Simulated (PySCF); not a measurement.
Ligands exchanged one at a time, In N(CH3)2-SH. Gas-phase values, no solvent. One relaxed conformer stands for each flexible species; it need not be the lowest. Strings in code marks are SMILES.

The HOMO–LUMO gap from two functionals at the same geometries (PBE0-D3(BJ)/def2-SVP), both in PySCF: PBE-D3(BJ)/def2-TZVP and ωB97X-D3(BJ)/def2-TZVP. 

```
species                                                        PBE-D3(BJ)/def2-TZVP (eV)  ωB97X-D3(BJ)/def2-TZVP (eV)
-------------------------------------------------------------  -------------------------  ---------------------------
0 of 3 N(CH3)2 replaced by SH (`C[N](C)[In]([N](C)C)[N](C)C`)                       2.77                         9.26
1 of 3 N(CH3)2 replaced by SH                                                       2.65                         9.24
2 of 3 N(CH3)2 replaced by SH (`C[N](C)[In]([SH])[SH]`)                             2.70                         9.18
3 of 3 N(CH3)2 replaced by SH (`[SH][In]([SH])[SH]`)                                3.66                        10.07
```

Over these rows, drawn at random from the members with no instability flagged (it was tested for open shells, ions and some series alone), PBE minus ωB97X-D3(BJ): mean -6.49 eV, from -6.58 eV to -6.42 eV.
